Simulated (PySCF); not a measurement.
Compound: CH₈O₂PSi₃ (doublet state).
Structure used (GFN2-xTB), in Å, numbered top down from 1:
```
atom  x, y, z in Å
O1     1.901    1.530   -0.696
C2     2.743    0.886   -0.126
O3     2.584   -0.263    0.454
Si4    1.175   -1.186    0.586
P5    -0.562    0.163    0.769
Si6   -2.214   -1.328    0.740
Si7   -0.728    1.264   -1.190
H8     3.788    1.237   -0.040
H9     1.545   -1.765    1.884
H10   -1.903   -2.300    1.787
H11   -2.336   -2.019   -0.544
H12   -3.445   -0.602    1.041
H13    0.005    0.568   -2.242
H14   -0.394    2.654   -0.935
H15   -2.164    1.172   -1.511
```

The hyperfine couplings belong to this conformer and change with its torsions.

As a line formula: `O=CO[SiH]P([SiH3])[SiH3]` [radical].

Theory: UKS B3LYP, pcH-1 on C H O P Si, non-relativistic, mean-field spin-orbit, GIAO (PySCF). Isolated species at its GFN2-xTB geometry (one conformer only). A GFN2-xTB geometry isn't a minimum of the functional, and hyperfine couplings can be far from their values at a DFT geometry, by a factor of two or more for some ions and for spin on atoms past the first row. The SCF solution wasn't tested for stability.

Question: The isotropic 17O couplings are -15.2, -1.2 MHz. Assign them to O1; O3.

Answer: 
```tsv
site	a_iso (MHz)	ρ(0) (bohr⁻³)	position	distance from Si4 (Å)	spin population	largest |T| (MHz)
O1	-1.2	+0.0021	3 bonds from Si4	3.09	+0.02	5.3
O3	-15.2	+0.0249	1 bond from Si4	1.69	+0.02	14.0
```

Question: The isotropic 29Si couplings, averaged over equivalent nuclei, are -542.7, -12.3 MHz. Assign them to Si4; Si6/Si7.

Answer: 
```json
{"site": "Si4", "a_iso (MHz)": "-542.7", "ρ(0) (bohr⁻³)": "+0.6115", "position": "largest spin population", "distance from Si4 (Å)": "0.00", "spin population": "+0.69", "largest |T| (MHz)": "135.4"}
{"site": "Si6/Si7", "a_iso (MHz)": "-12.3", "ρ(0) (bohr⁻³)": "+0.0139", "position": "2 bonds from Si4", "distance from Si4 (Å)": "3.49", "spin population": "0.00", "largest |T| (MHz)": "1.8"}
```

ρ(0) is the spin density at the nucleus and T the dipolar tensor; a_iso includes a spin–orbit part; entries for several nuclei are means. Largest spin populations (Mulliken): Si4 (+0.69) and P5 (+0.21). The angles at Si4 add up to 315.0°, so it is pyramidal.

The spin density at the nucleus, in bohr⁻³, is negative for P5 (-0.0028), for instance. A restricted open-shell determinant has no negative spin density anywhere; here it arises because α and β orbitals differ (spin polarisation).

Nuclei that the bonding pattern makes equivalent are averaged, as if the motion that swaps them (rotation, inversion, ring flip) were fast. The six 1H nuclei of mean +1.3 MHz run from -1.0 to 5.4 MHz in the frozen geometry.

Time and hardware: the PySCF run behind this (15 atoms in its input) took 4.3 min on one thread of Intel Xeon at 2.5 GHz, with a peak memory of 1.1 GiB. The host was shared, so the time is rough.
